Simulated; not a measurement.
Species: neutral livermorium. Configuration: [Rn] 5f14 6d10 7s2 7p4 (a chosen configuration; the ground configuration is not known). Calculated with a radial shooting solver on a logarithmic mesh with Libxc functionals: Dirac Kohn-Sham, exchange-only LDA, spin-unpolarised, spherical densities, finite nucleus; open shells fill j = l - 1/2 first; Fermi nuclear charge, rms radius 6.12 fm (estimated from 0.836 A^(1/3) + 0.57 fm).

Spin-orbit splittings of the eigenvalues, e(l+1/2) - e(l-1/2), with zeta = 2 splitting/(2l+1) and mean radii in bohr:

2p: occ. 6; splitting (eV) 13300; zeta (eV) 8869; <r> j=l-1/2 0.02865; <r> j=l+1/2 0.04281
3p: occ. 6; splitting (eV) 3237; zeta (eV) 2158; <r> j=l-1/2 0.09196; <r> j=l+1/2 0.1172
3d: occ. 10; splitting (eV) 526.3; zeta (eV) 210.5; <r> j=l-1/2 0.09965; <r> j=l+1/2 0.1063
4p: occ. 6; splitting (eV) 933.4; zeta (eV) 622.3; <r> j=l-1/2 0.2097; <r> j=l+1/2 0.2554
4d: occ. 10; splitting (eV) 144.4; zeta (eV) 57.75; <r> j=l-1/2 0.2463; <r> j=l+1/2 0.2581
4f: occ. 14; splitting (eV) 42.99; zeta (eV) 12.28; <r> j=l-1/2 0.2369; <r> j=l+1/2 0.2424
5p: occ. 6; splitting (eV) 275.5; zeta (eV) 183.7; <r> j=l-1/2 0.4268; <r> j=l+1/2 0.5148
5d: occ. 10; splitting (eV) 37.89; zeta (eV) 15.16; <r> j=l-1/2 0.5397; <r> j=l+1/2 0.5649
5f: occ. 14; splitting (eV) 8.538; zeta (eV) 2.440; <r> j=l-1/2 0.6350; <r> j=l+1/2 0.6500
6p: occ. 6; splitting (eV) 62.91; zeta (eV) 41.94; <r> j=l-1/2 0.8903; <r> j=l+1/2 1.109
6d: occ. 10; splitting (eV) 5.565; zeta (eV) 2.226; <r> j=l-1/2 1.365; <r> j=l+1/2 1.462
7p: occ. 4; splitting (eV) 5.962; zeta (eV) 3.975; <r> j=l-1/2 2.388; <r> j=l+1/2 3.541

Timing: the calculation behind this needed 0.21 s (wall time) on one thread (processor not recorded).
